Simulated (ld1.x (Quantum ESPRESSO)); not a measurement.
## Pseudopotential generation for Li (Z = 3): PAW, PBEsol, scalar-relativistic.

lithium, PAW, made with ld1.x (Quantum ESPRESSO) 7.5 (PBEsol, scalar-relativistic). Core none, reference 1s2 2s1 2p0. Waves: 1s (bound): rcut 1.00, rcutus 1.30 bohr; 2s (bound): rcut 1.00, rcutus 1.30 bohr; 2p (bound, empty): rcut 3.55, rcutus 4.30 bohr; 2p channel at 1.25 Ry: rcut 3.55, rcutus 4.30 bohr; 3d channel at 0.45 Ry: rcut 3.40, rcutus 4.25 bohr. Local part: all-electron potential smoothed inside 3.85 bohr (lloc = -1). Core correction: none. Augmentation charge: BESSEL, radius 0.70 bohr.

What the tests gave:

| Quantity | Value |
| --- | --- |
| Cutoffs needed | 45 Ry and 55 Ry (the cutoffs (Ry, on a coarse ladder) from which the occupation-weighted sum of valence levels, in a spherical-Bessel basis at the reference potential, stays within 10 and 1 mRy of its value at 400 Ry) |
| Ghost test | no extra level below or beside the all-electron valence levels (s, p, d, f tested) (spherical-Bessel basis up to 400 Ry, 20 bohr box) |
| Configuration tests | 4 of 4 tests not solved or not reliable; not counted: 1s2 2s0.5 2p0 (solver errors, printed error -85.9 eV); 1s2 2s0 2p0 (solver errors, printed error -76.2 eV); 1s2 2s0 2p1 (solver errors, printed error -68.5 eV); 1 more |
| Lowest eigenvalue of the overlap operator | 0.48 (s channel) |

Generation and tests took about 1.6 s on one core of a shared server CPU.
